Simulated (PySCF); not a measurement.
C₄H₁₀N, charge -1, singlet, geometry from GFN2-xTB (a state made from the parent by changing its charge) (in this run its highest filled SCF level lies above zero, so its values depend strongly on the basis, on diffuse functions most of all); CAMB3LYP/def2-SVP run with PySCF.

Here is a job for PySCF.
```python
from pyscf import gto, scf, dft

mol = gto.Mole()
mol.atom = '''
    C     2.386406   -0.134717    0.004256
    C     0.937534    0.304577   -0.238835
    N     0.052706   -0.448979    0.542529
    C    -1.221499    0.104902    0.602821
    C    -2.134156   -0.019289   -0.681973
    H     2.636284   -0.005924    1.055584
    H     2.488599   -1.189544   -0.241494
    H     3.087279    0.443929   -0.604448
    H     0.878630    1.430264   -0.033450
    H     0.778149    0.243007   -1.375333
    H    -1.230019    1.229763    0.835164
    H    -1.782397   -0.387272    1.419421
    H    -2.228476   -1.067781   -0.959960
    H    -1.676633    0.518491   -1.510063
    H    -3.130073    0.395088   -0.500737
'''
mol.basis = 'def2-svp'
mol.charge = -1
mol.spin = 0
mol.verbose = 4
mol.build()

mf = dft.RKS(mol)
mf.xc = 'camb3lyp'
mf.kernel()
mf.analyze()
```

The log (banner, timings and long lists left out):

```
PySCF version 2.14.0

[INPUT] verbose = 4
[INPUT] num. atoms = 15
[INPUT] num. electrons = 42
[INPUT] charge = -1
[INPUT] spin (= nelec alpha-beta = 2S) = 0
[INPUT] symmetry False subgroup None
[INPUT] Mole.unit = angstrom
[INPUT] Symbol           X                Y                Z      unit          X                Y                Z       unit  Magmom
[...]
nuclear repulsion = 180.722488020295
number of shells = 60
number of NR pGTOs = 190
number of NR cGTOs = 120
basis = def2-svp
ecp = {}

******** <class 'pyscf.dft.rks.RKS'> ********
method = RKS
initial guess = minao
damping factor = 0
level_shift factor = 0
DIIS = <class 'pyscf.scf.diis.CDIIS'>
diis_start_cycle = 1
diis_space = 8
diis_damp = 0
SCF conv_tol = 1e-09
SCF conv_tol_grad = None
SCF max_cycles = 50
direct_scf = True
direct_scf_tol = 1e-13
XC library pyscf.dft.libxc version 7.1.2
    S. Lehtola, C. Steigemann, M. J. T. Oliveira, and M. A. L. Marques,  SoftwareX 7, 1–5 (2018)
XC functionals = camb3lyp
    T. Yanai, D. P. Tew, and N. C. Handy,  Chem. Phys. Lett. 393, 51 (2004)
radial grids:
    Treutler-Ahlrichs [JCP 102, 346 (1995); DOI:10.1063/1.469408] (M4) radial grids

becke partition: Becke, JCP 88, 2547 (1988); DOI:10.1063/1.454033
pruning grids: <function nwchem_prune>
grids dens level: 3
symmetrized grids: False
atomic radii adjust function: <function treutler_atomic_radii_adjust>
small_rho_cutoff = 0
Set gradient conv threshold to 3.16228e-05
Initial guess from minao.
tot grids = 168456
init E= -213.118146358248
[...]
cycle= 1 E= -212.722719223738  delta_E= 0.395  |g|= 0.679  |ddm|= 3.72
[...]
cycle= 2 E= -212.586801782951  delta_E= 0.136  |g|= 1.02  |ddm|= 5.69
[...]
cycle= 3 E= -212.849142721441  delta_E= -0.262  |g|= 0.0925  |ddm|= 4.16
[...]
cycle= 4 E= -212.850728015102  delta_E= -0.00159  |g|= 0.0438  |ddm|= 0.138
[...]
cycle= 5 E= -212.851241719179  delta_E= -0.000514  |g|= 0.00393  |ddm|= 0.0621
[...]
cycle= 6 E= -212.851247944274  delta_E= -6.23e-06  |g|= 0.00128  |ddm|= 0.0205
[...]
cycle= 7 E= -212.851248793711  delta_E= -8.49e-07  |g|= 0.00052  |ddm|= 0.00699
[...]
cycle= 8 E= -212.851248959796  delta_E= -1.66e-07  |g|= 0.000149  |ddm|= 0.00398
[...]
cycle= 9 E= -212.851248977846  delta_E= -1.8e-08  |g|= 3.2e-05  |ddm|= 0.00144
[...]
cycle= 10 E= -212.851248978894  delta_E= -1.05e-09  |g|= 1.14e-05  |ddm|= 0.000364
[...]
cycle= 11 E= -212.85124897897  delta_E= -7.59e-11  |g|= 5.25e-06  |ddm|= 7.35e-05
[...]
Extra cycle  E= -212.851248978981  delta_E= -1.19e-11  |g|= 4.87e-06  |ddm|= 3.1e-05
converged SCF energy = -212.851248978981
**** SCF Summaries ****
Total Energy =                        -212.851248978981431
Nuclear Repulsion Energy =             180.722488020295060
One-electron Energy =                 -652.314923869456607
Two-electron Energy =                  258.741186870180115
Two-electron Coulomb Energy =          291.153871472037622
DFT Exchange-Correlation Energy =      -32.412684601857507
HOMO-LUMO gap [eV] =                     6.904102534495546
**** MO energy ****
[...]
 ** Mulliken pop on meta-lowdin orthogonal AOs  **
 ** Mulliken pop  **
 ** Mulliken atomic charges  **
charge of    0C =     -0.27566
charge of    1C =     -0.01286
charge of    2N =     -0.65778
charge of    3C =     -0.02097
charge of    4C =     -0.31219
charge of    5H =      0.06613
charge of    6H =      0.06915
charge of    7H =      0.04491
charge of    8H =     -0.02974
charge of    9H =     -0.03469
charge of   10H =     -0.03930
charge of   11H =      0.03067
charge of   12H =      0.06042
charge of   13H =      0.07040
charge of   14H =      0.04150

WARN: System has nonzero charge -1; the dipole moment is origin-dependent.
Location of origin: [0. 0. 0.]

Dipole moment(X, Y, Z, Debye):  0.04998,  0.64172, -1.27415
```
